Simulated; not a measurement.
Reactions of `N[SiH](Br)C=O`.

Computed with an electronic-structure code on PBE0-D4/def2-TZVP structures; ΔE is electronic, products minus reactants. CCSD(T)/CBS adds triple-zeta CCSD(T) − MP2 to the extrapolated MP2 energy (def2 sets, frozen cores). This one scheme is used for every species, atoms too. Functionals use def2-TZVPP. Open shells (•) are unrestricted, without spin–orbit coupling. Spin–orbit coupling would lower the free atoms: a little for C, O, Si; clearly for Br. For As, Br, Se outer-core shells are correlated without core-valence functions, so the limit isn't a true one: a few kJ/mol of doubt a bond, and 10 to 20 or more in all where bonds break to atoms. Scalar relativity is left out up to krypton. One conformer a species, not always the lowest.

```json
{"reaction": "`N[SiH](Br)C=O` + CH₃OH → `N[SiH](C=O)CO` + HBr", "CCSD/CBS(def2) (eV)": "1.29", "PBE-D4 (eV)": "1.27", "r2SCAN-D4 (eV)": "1.32"}
{"reaction": "`N[SiH](Br)C=O` + H₂Se → `N[SiH]([SeH])Br` + `C=O`", "CCSD/CBS(def2) (eV)": "-0.83", "PBE-D4 (eV)": "-0.76", "r2SCAN-D4 (eV)": "-0.77"}
{"reaction": "`N[SiH](Br)C=O` + H₂ → `N[SiH2]C=O` + HBr", "CCSD/CBS(def2) (eV)": "0.92", "PBE-D4 (eV)": "0.98", "r2SCAN-D4 (eV)": "1.00"}
{"reaction": "`N[SiH](Br)C=O` → Br• + C• + 4 H• + N• + O• + Si•", "CCSD/CBS(def2) (eV)": "33.32", "PBE-D4 (eV)": "34.81", "r2SCAN-D4 (eV)": "33.94"}
{"reaction": "`N[SiH](Br)C=O` → `NC=O` + `[SiH]Br`", "CCSD/CBS(def2) (eV)": "2.09", "PBE-D4 (eV)": "1.85", "r2SCAN-D4 (eV)": "2.09"}
{"reaction": "`N[SiH](Br)C=O` + HCl → `N[SiH](Cl)Br` + `C=O`", "CCSD/CBS(def2) (eV)": "-1.17", "PBE-D4 (eV)": "-1.05", "r2SCAN-D4 (eV)": "-1.13"}
{"reaction": "`N[SiH](Br)C=O` → `C=O` + `N[Si]Br`", "CCSD/CBS(def2) (eV)": "1.14", "PBE-D4 (eV)": "1.10", "r2SCAN-D4 (eV)": "1.27"}
{"reaction": "`N[SiH](Br)C=O` + `OC[SiH2][AsH2]` → `N[SiH]([AsH2])C=O` + `OC[SiH2]Br`", "CCSD/CBS(def2) (eV)": "0.11", "PBE-D4 (eV)": "0.09", "r2SCAN-D4 (eV)": "0.10"}
{"reaction": "`N[SiH](Br)C=O` → `C=N[SiH](O)Br`", "CCSD/CBS(def2) (eV)": "-1.06", "PBE-D4 (eV)": "-0.84", "r2SCAN-D4 (eV)": "-0.96"}
{"reaction": "`N[SiH](Br)C=O` + CH₃OH → `CO[SiH](N)Br` + `C=O`", "CCSD/CBS(def2) (eV)": "-1.29", "PBE-D4 (eV)": "-1.08", "r2SCAN-D4 (eV)": "-1.22"}
```

(1) Give the CCSD(T)/CBS values in the same order. (Best estimate.)

Largest T1 diagnostic: 0.016, for `NC=O`.

## Answers

(1) Computed: 1.29, -0.83, 0.96, 33.98, 2.11, -1.15, 1.15, 0.11, -1.05, -1.27 eV.

Wall-clock times of runs on species here (2 to 13 atoms): PBE-D4/def2-TZVPP single point (19 runs), 0.1 to 5.5 s each on 2 to 4 threads, plus one NVIDIA H100 GPU for one of the runs; r2SCAN-D4/def2-TZVPP single point (19 runs), 0.2 to 9 s each on 2 to 4 threads, plus one NVIDIA H100 GPU for one of the runs; CCSD(T)/def2-TZVPP single point (19 runs), 0.1 s to 5.9 min each on 2 to 4 threads, plus one NVIDIA H100 GPU for 2 of the runs; PBE0-D4/def2-TZVP vibrational analysis (15 runs), 0.15 s to 3.8 min each on 2 to 4 threads. They ran on various AMD EPYC and Arm Neoverse processors (where recorded). Some hosts and some GPUs were shared, and the program was a development build.
